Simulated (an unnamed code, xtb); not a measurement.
Redistribution: C2H5Br + C5H7N → C3H8 + C4H4BrN

Species: C2H5Br (bromoethane) `CCBr`, singlet; C5H7N (2-methyl-1H-pyrrole) `Cc1ccc[nH]1`, singlet; C3H8 (propane) `CCC`, singlet; C4H4BrN `Brc1ccc[nH]1`, singlet. The partners trade Br for CH3; both sit on C, so the bond types are kept.

Shapes, held fixed at every level: PBE0-D4/def2-TZVP. Programs: unnamed code, xtb 6.7.1. The zero-point and thermal change to 298 K, harmonic and unscaled (PBE0-D4/def2-TZVP), is -0.3 kJ/mol.

| level | kind | ΔH(298 K) (kJ/mol) | less CCSD(T)/def2-TZVPP | core time (sum over the molecules) |
| --- | --- | --- | --- | --- |
| GFN2-xTB | semi-empirical | +3.1 | -18.5 | – |
| PBE-D4/def2-TZVPP | GGA | +22.0 | +0.4 | 24 s |
| r2SCAN-D4/def2-TZVPP | meta-GGA | +23.7 | +2.1 | 43 s |
| r2SCAN0-D4/def2-TZVPP | global hybrid | +24.8 | +3.2 | 44 s |
| wB97X-V/def2-TZVPP | range-separated hybrid | +22.9 | +1.3 | 66 s |
| MP2/def2-TZVPP | perturbation theory | +17.6 | -4.0 | – |
| CCSD/def2-SVP | coupled cluster or CI | +20.3 | -1.3 | – |
| CCSD(T)/def2-TZVPP | coupled cluster or CI | +21.6 | 0.0 | 21 min |

The highest level, CCSD(T)/def2-TZVPP, gives ΔH(298 K) = +21.6 kJ/mol; the levels span +3.1 to +24.8. The column of differences is taken from that level and isn't an error. No measured value is set beside it here. Relativity is left out for Br unless named. Correlated rows may include outer-core shells of Br, which these sets cover unevenly. Core time is wall time times threads, on shared x86 and Arm servers, and rough.

Cost: 41 timed runs behind this, on 1 to 4 threads of various Arm Neoverse and Intel Xeon processors (where recorded). Of these: PBE0-D4/def2-TZVP vibrational analysis in the unnamed code (4 runs, 8 to 13 atoms), 60 s to 2.3 min each on 2 to 4 threads. The times give a sense of scale. Some hosts were shared, so the times are rough. The unnamed code was a development build.
